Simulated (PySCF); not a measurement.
## Ra(P5)2 at several levels of theory

Computed with PySCF 2.14.0 (density fitting, no spin-orbit coupling) at the geometry relaxed with PBE:

```xyz
11
Ra(P5)2 (singlet)
Ra    0.0000    0.0000    0.0000
P     0.0000    1.8214    3.0266
P    -1.7322    0.5628    3.0266
P    -1.0706   -1.4735    3.0266
P     1.0706   -1.4735    3.0266
P     1.7322    0.5628    3.0266
P     0.0000   -1.8214   -3.0266
P    -1.7322   -0.5628   -3.0266
P    -1.0706    1.4735   -3.0266
P     1.0706    1.4735   -3.0266
P     1.7322   -0.5628   -3.0266
```

| level | basis | state | HOMO (eV) | gap (eV) | charge on Ra1 (e) | dipole about the centre of mass (D) | largest force component (eV/Å) |
| --- | --- | --- | --- | --- | --- | --- | --- |
| PBE | Ra CRENBL with ECP78, P def2-SVP | singlet | -6.33 | 2.36 | 0.88 | 0.00 | 0.01 |
| BP86 | the same | singlet | -6.41 | 2.37 | 0.88 | 0.00 | 0.08 |
| PBE0 | the same | singlet | -7.39 | 3.99 | 0.99 | 0.00 | 0.48 |
| BLYP | the same | singlet | -6.05 | 2.35 | 0.73 | 0.00 | 0.36 |
| PBE | Ra CRENBL with ECP78, P def2-TZVP | singlet | -6.17 | 2.27 | 1.18 | 0.00 | 0.32 |

Charges are Mulliken's, which hang on the basis. The relaxation used the grid (50, 194), these runs (75, 302) or, all-electron (x2c bases, spin-free X2C Hamiltonian), (99, 590).

**Question.** What does revPBE with Ra CRENBL with ECP78, P def2-SVP give here?

**Answer.** state singlet, HOMO (eV) -6.31, gap (eV) 2.38, charge on Ra1 (e) 0.96, dipole about the centre of mass (D) 0.00, largest force component (eV/Å) 0.12. Time: 16 s on 4 threads of Intel(R) Xeon(R) Platinum 8488C (Sapphire Rapids), with other jobs on the host, from an already converged density.

In the first row's basis the gap widens with exact exchange: 2.3 to 2.4 eV for BLYP, PBE, BP86, revPBE (none); 4.0 eV for PBE0 (a fixed share).

A frequency check found unstable modes (2, the lowest at -14 cm⁻¹), so the relaxed geometry is a saddle point, or these are noise.
